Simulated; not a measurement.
Reactions of `[NH2][Zr]([OH])([F])[Cl]`.

Isolated molecules relaxed with PBE0-D4/def2-TZVP; ΔE leaves out vibrations. CBS: MP2 limit from def2 TZ/QZ plus the TZ coupled-cluster correction, frozen cores. This one scheme is used for every species. Functionals use def2-TZVPP. def2 core potentials past Kr. For I, Zr outer-core shells are correlated without core-valence functions, which leaves a few kJ/mol of doubt a bond. One conformer a species, not always the lowest.

| reaction | CCSD(T)/CBS(def2) (kcal/mol) |
| --- | --- |
| `[NH2][Zr]([OH])([F])[Cl]` + `N=C=O` → `O=C=[N][Zr]([OH])([F])[Cl]` + NH₃ | -16.6 |
| `[NH2][Zr]([OH])([F])[Cl]` + CH₃OH → `C[O][Zr]([NH2])([OH])[F]` + HCl | 7.3 |
| `[NH2][Zr]([OH])([F])[Cl]` + `CNC` → `C[N](C)[Zr]([NH2])([F])[Cl]` + H₂O | ? |
| `[NH2][Zr]([OH])([F])[Cl]` + H₂O → `[NH2][Zr]([OH])([OH])[F]` + HCl | 10.4 |
| `[NH2][Zr]([OH])([F])[Cl]` + HI → `[NH2][Zr]([F])([Cl])[I]` + H₂O | -6.3 |
| `[NH2][Zr]([OH])([F])[Cl]` + HCl → `[OH][Zr]([F])([Cl])[Cl]` + NH₃ | -23.0 |
| `[NH2][Zr]([OH])([F])[Cl]` + NH₃ → `[NH2][Zr]([NH2])([F])[Cl]` + H₂O | ? |
| `[NH2][Zr]([OH])([F])[Cl]` + H–F → `[NH2][Zr]([OH])([F])[F]` + HCl | ? |
| `[NH2][Zr]([OH])([F])[Cl]` + H–F → `[OH][Zr]([F])([F])[Cl]` + NH₃ | -25.6 |
| `[NH2][Zr]([OH])([F])[Cl]` + `C#C` → `C#[C][Zr]([OH])([F])[Cl]` + NH₃ | 8.7 |

Q: Fill in the missing values. (Estimate.)

A: The calculation gave: `[NH2][Zr]([OH])([F])[Cl]` + `CNC` → `C[N](C)[Zr]([NH2])([F])[Cl]` + H₂O: +12.6 kcal/mol; `[NH2][Zr]([OH])([F])[Cl]` + NH₃ → `[NH2][Zr]([NH2])([F])[Cl]` + H₂O: +16.3 kcal/mol; `[NH2][Zr]([OH])([F])[Cl]` + H–F → `[NH2][Zr]([OH])([F])[F]` + HCl: -1.3 kcal/mol.

Largest T1 diagnostic: 0.018, for `N=C=O`.

Wall times of runs on species here (2 to 15 atoms): PBE0-D4/def2-TZVPP single point (20 runs), 0.15 to 7 s each on 2 to 4 threads, plus one NVIDIA H100 GPU for 2 of the runs; PBE0-D4/def2-TZVP vibrational analysis (18 runs), 0.8 s to 2.4 min each on 2 to 4 threads, plus one NVIDIA H100 GPU for one of the runs. They ran on various AMD EPYC, Arm Neoverse and Intel Xeon processors (where recorded). Some hosts and some GPUs were shared with other jobs. The program was a development build.
